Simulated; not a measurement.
Values are calculated unless marked as measured or tabulated.
Db, 105 electrons, occupied as [Rn] 5f14 6d3 7s2. Code: a radial shooting solver on a logarithmic mesh with Libxc functionals. Model: Dirac Kohn-Sham, exchange-only B88, spin-unpolarised, spherical densities, finite nucleus; open shells are shared between the two j in proportion to 2j + 1; Fermi nuclear charge, rms radius 5.96 fm (estimated from 0.836 A^(1/3) + 0.57 fm).

Normalised radial functions P(r) = r R(r) (large component), r in bohr:

```
   r/bohr * 6p3/2 (the largest magnitude, 0.963, reaches the edge; | marks zero)
0.0004769                             *
0.0006727                             *
0.0009489                             *
 0.001328                             *
 0.001873                             *
 0.002642                             *
 0.003727                             |*
 0.005257                             |*
 0.007356                             | *
  0.01038                             |  *
  0.01464                             |   *
  0.02065                             |    *
  0.02912                             |    *
  0.04075                             |  *
  0.05749                            *|
  0.08109                       *     |
   0.1144                       *     |
   0.1601                             |  *
   0.2258                             |         *
   0.3185                             | *
   0.4492                *            |
   0.6337                     *       |
   0.8867                             |             *
    1.251                             |                          *
    1.764                             |                    *
    2.489                             |         *
    3.511                             | *
    4.912                             *
    6.929                             *
    9.775                             *
    13.79                             *
    19.45                             *
```

6p3/2: eigenvalue -31.177 eV, 4 radial nodes at r = 0.0528, 0.147, 0.330, 0.723 bohr, <r> = 1.49 bohr, 90 % of the charge inside 2.17 bohr.

The run behind this took 0.26 s on one thread (processor not recorded).
